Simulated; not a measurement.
Excited configurations of Hs IV: one electron is placed in a higher orbital outside [Rn] 5f14 6d4. The ground configuration is [Rn] 5f14 6d4 7s1. All-electron calculation, Dirac Kohn-Sham, PBE, spin-unpolarised, spherical densities, finite nucleus; open shells fill j = l - 1/2 first; Fermi nuclear charge, rms radius 5.97 fm (estimated from 0.836 A^(1/3) + 0.57 fm). Program: a radial shooting solver on a logarithmic mesh with Libxc functionals. Excitation = E - E(ground); binding = E(ion) - E, where the ion is the core of charge +4; n* = 4/sqrt(2 binding) in atomic units, and the quantum defect is n - n*.

\begin{tabular}{lrrrr}
outer orbital & excitation (eV) & binding (eV) & n* & quantum defect \\ \hline
6f5/2 & 22.492 & 15.015 & 3.808 & 2.192 \\
7p1/2 & 7.676 & 29.831 & 2.701 & 4.299 \\
7d3/2 & 20.564 & 16.943 & 3.584 & 3.416 \\
7f5/2 & 27.732 & 9.775 & 4.719 & 2.281 \\
\end{tabular}

The Delta-SCF ionisation energy is 37.507 eV (NIST Atomic Spectra Database: 37.7 eV, semi-empirical). Self-interaction in the functional shifts the binding energies and quantum defects, so they are the method's values and not measured ones. Spin polarisation and multiplet splitting are left out, so open shells lie too high by an amount that depends on their filling.

Beside tabulated values, note that spin-unpolarised runs miss the spin-polarisation part of the exchange energy of open shells.

Timing: 6 timed runs behind this took 0.16 to 0.18 s of wall time each (median 0.17 s), on one thread (processor not recorded).
